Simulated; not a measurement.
Q: These are the eigenvalues of the occupied orbitals of an atom or ion with whole-number occupations (eV). Method: scalar-relativistic Kohn-Sham, r2SCAN, spin-unpolarised, spherical densities, finite nucleus; meta-GGA in the generalised Kohn-Sham scheme; Fermi nuclear charge, rms radius of each element as measured or else 0.836 A^(1/3) + 0.57 fm; computed with a radial shooting solver on a logarithmic mesh with Libxc functionals.

| orbital | eigenvalue |
|---|---|
| 1s | -157820.7 |
| 2s | -31064.29 |
| 2p | -24476.31 |
| 3s | -8167.127 |
| 3p | -6382.347 |
| 3d | -5118.946 |
| 4s | -2243.771 |
| 4p | -1662.750 |
| 4d | -1178.833 |
| 4f | -703.0588 |
| 5s | -541.5294 |
| 5p | -354.2764 |
| 5d | -184.9390 |
| 6s | -90.8683 |
| 6p | -46.1020 |
| 5f | -29.9851 |
| 7s | -14.3116 |
| 7p | -7.5050 |

Which element is it, and in what charge state? The configuration may be excited.

A: Z = 104, rutherfordium, charge +1: Rf+ in [Rn] 5f14 7s2 7p1. The list shows which subshells hold electrons but not how many an open one holds; the 1s level, -5799.8 hartree, gives Z - s = 107.7 by -(Z - s)^2/2, which with screening and relativity narrows Z to a few neighbours, and the depths of the outer levels then fix element, charge and occupations together.

Time and hardware: the calculation behind this took 0.19 s on one thread (processor not recorded).
